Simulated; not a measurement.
All-electron atom: Dy III in [Xe] 4f10 (the NIST ground configuration). Calculated with a radial shooting solver on a logarithmic mesh with Libxc functionals: Dirac Kohn-Sham, BLYP, spin-unpolarised, spherical densities, point nucleus; open shells are shared between the two j in proportion to 2j + 1.

Radial electron density D(r) = 4 pi r^2 rho(r):

r (bohr),D(r) (e/bohr)
0.001759,11.62
0.002016,14.25
0.002328,17.60
0.002667,21.35
0.00308,26.02
0.003529,31.11
0.004076,37.26
0.004669,43.72
0.005393,51.16
0.006178,58.56
0.007135,66.49
0.008175,73.71
0.009441,80.55
0.01082,85.77
0.01249,89.45
0.01431,90.86
0.01653,90.12
0.01894,87.68
0.02187,84.15
0.02505,81.22
0.02893,80.17
0.03315,82.40
0.03828,88.73
0.04386,97.67
0.05065,107.9
0.05803,115.2
0.06702,117.2
0.07679,112.7
0.08868,102.9
0.1016,93.54
0.1173,88.86
0.1344,91.73
0.1552,99.56
0.1779,104.5
0.2054,99.99
0.2353,85.17
0.2718,64.76
0.3114,50.23
0.3596,45.84
0.412,49.82
0.4758,54.51
0.5451,53.05
0.6296,44.50
0.7213,33.64
0.833,23.73
0.9543,17.67
1.102,14.01
1.263,11.60
1.458,9.069
1.671,6.538
1.93,4.077
2.211,2.293
2.553,1.080
2.925,0.4621
3.378,0.1621
3.87,0.05224
4.469,0.01360
5.121,0.003369

D(r) has 4 maxima, at r = 0.0147, 0.0649, 0.181, 0.495 bohr, and minima at 0.0282, 0.119, 0.354 bohr, inside which lie 2.01, 11.21, 29.49 electrons.

The run behind this took 0.22 s (wall time) on one thread of Arm Neoverse N1. The host was shared with other jobs.
